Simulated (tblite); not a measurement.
Compound: C7H10N (doublet state).
Numbering: `[CH2:1]=[CH:2][C:3](=[CH2:4])[C:5](=[CH2:6])[CH2:7][NH:8]` (hydrogens: H9, H10 on C1; H11 on C2; H12, H13 on C4; H14, H15 on C6; H16, H17 on C7; H18 on N8)

Structure used (GFN2-xTB), in Å, numbered top down from 1:
```xyz
18
C7H10N angstrom
C      2.0947    1.2015   -0.0697
C      1.8997   -0.1077    0.0273
C      0.6018   -0.7738    0.0667
C      0.5185   -2.0983   -0.0867
C     -0.6160    0.0411    0.2665
C     -0.7496    0.8613    1.3027
C     -1.7145   -0.1417   -0.7570
N     -2.5364    0.9281   -1.0907
H      1.2771    1.9009   -0.1161
H      3.0856    1.6203   -0.1138
H      2.7505   -0.7768    0.0480
H     -0.4226   -2.6206   -0.0668
H      1.3983   -2.7045   -0.2224
H     -1.6568    1.4201    1.4709
H      0.0290    0.9833    2.0355
H     -1.2914   -0.5376   -1.6989
H     -2.3764   -0.9656   -0.4252
H     -2.3002    1.7766   -0.5820
```

All values are computed: GFN2-xTB (tblite) harmonic vibrations without scaling, gas phase. Against measured fundamentals such values can be off by several per cent, at times by over 20. One conformer, not necessarily the lowest. Open shells enter through the occupations alone, without spin polarisation, and single modes of such species can be off by tens of per cent.

Harmonic wavenumbers (cm⁻¹): 41.8, 51.3, 113.3, 170.2, 200.4, 223.1, 295.5, 329.5, 392.5, 462.7, 521.7, 547.4, 648.6, 734.2, 743.6, 790.1, 842.1, 880.3, 895.6, 903.1, 905.9, 939.3, 1014.3, 1017.6, 1073.7, 1132.7, 1134.6, 1221.0, 1285.6, 1289.6, 1315.1, 1370.8, 1401.0, 1409.5, 1418.2, 1641.0, 1669.7, 1682.6, 2739.7, 2814.6, 3053.1, 3090.5, 3105.2, 3107.4, 3128.2, 3130.9, 3132.8, 3345.2.

A = 2978, B = 1515, C = 1228 MHz; mass 108.081 u (most abundant isotopes); point group C1, symmetry number 1; spin multiplicity 2.

Q: Zero-point energy?

A: ½Σν̃ = 31678 cm⁻¹ = 90.57 kcal/mol.

Q: Give the ideal-gas entropy at 350 K and 1 bar in the rigid-rotor, harmonic-oscillator model (classical rotation).

A: Translation 40.77, rotation 28.93, vibration 32.81, spin (R ln 2) 1.38: S = 103.9 cal/(mol K).

Q: And Cp and H(350 K) − H(0)?

A: Cp = 41.74 cal/(mol K), of which vibrations give 33.79 (their classical limit is 48 R = 95.4); H(350 K) − H(0) = 8.70 kcal/mol without the zero-point energy, 5.92 from vibrations.

Q: What must be added to the electronic energy to get the Gibbs energy at 350 K and 1 bar?

A: ZPE + [H(350 K) − H(0)] − T·S = 90.57 + 8.70 − 36.36 = 62.91 kcal/mol.

Q: How do the functions run with temperature in this model?

A: 
| T (K) | S (cal/(mol K)) | Cp (cal/(mol K)) | H − H(0) (kcal/mol) | G − H(0) (kcal/mol) | ln q(vib) |
| --- | --- | --- | --- | --- | --- |
| 100 | 69.8 | 18.0 | 1.29 | -5.69 | 1.88 |
| 200 | 85.0 | 27.1 | 3.54 | -13.47 | 4.35 |
| 300 | 97.8 | 36.9 | 6.73 | -22.62 | 6.79 |
| 500 | 121.0 | 54.2 | 15.94 | -44.55 | 11.64 |
| 800 | 150.3 | 70.5 | 34.87 | -85.39 | 18.64 |
| 1000 | 166.9 | 77.6 | 49.72 | -117.15 | 22.98 |

q(vib) and H(0) count from the zero-point level.

Q: Which modes carry the vibrational entropy at 350 K?

A: 41.8 cm⁻¹: 5.49; 51.3 cm⁻¹: 5.08; 113.3 cm⁻¹: 3.52; 170.2 cm⁻¹: 2.74; 200.4 cm⁻¹: 2.43; 223.1 cm⁻¹: 2.23 cal/(mol K); the other 42 give 11.32 together.

Hindered rotation and anharmonicity are outside this model. Other conformers, if any are populated, would add a mixing term that is left out. The structure is chiral; the term R ln 2 for an equal mix with its mirror image is left out.

Run time: the GFN2-xTB harmonic vibrations run behind this (18 atoms in its input) took 0.45 s on one thread of Arm Neoverse V2. The host was shared with other jobs.
